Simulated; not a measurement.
The numbers below are computed, except where a source is named.
Trend from Rf to Hs: ionisation energy by Delta-SCF between NIST ground configurations, and size. Code: a radial shooting solver on a logarithmic mesh with Libxc functionals. Model: scalar-relativistic Kohn-Sham, PBE, spin-polarised, spherical densities, point nucleus; open shells are filled with parallel spins first (spin-orbit coupling, left out, can overturn this in heavy ions).

| species | configuration | IE (eV) | NIST (eV) | kind | -e(HOMO) (eV) | outermost | <r> outermost (bohr) |
|---|---|---|---|---|---|---|---|
| Rf | [Rn] 5f14 6d2 7s2 | 5.911 | 6.02 | theory | 2.484 (6d) | 7s | 3.32 |
| Db | [Rn] 5f14 6d3 7s2 | 7.144 | 6.8 | theory | 3.432 (6d) | 7s | 3.19 |
| Sg | [Rn] 5f14 6d4 7s2 | 8.318 | 7.8 | semi-emp. | 4.354 (6d) | 7s | 3.09 |
| Bh | [Rn] 5f14 6d5 7s2 | 9.453 | 7.7 | semi-emp. | 5.260 (6d) | 7s | 2.99 |
| Hs | [Rn] 5f14 6d6 7s2 | 7.910 | 7.6 | semi-emp. | 3.825 (6d) | 7s | 2.85 |

Reference values: NIST Atomic Spectra Database (exp. = measured, semi-emp. = semi-empirical, theory = theoretical value adopted there). Open shells are spherical and high-spin; term and fine-structure splittings are not resolved. Spin-orbit splitting is averaged out at the scalar-relativistic level.

Run times: 10 timed runs behind this needed 0.42 to 0.46 s of wall time each (median 0.45 s), on one thread (processor not recorded).
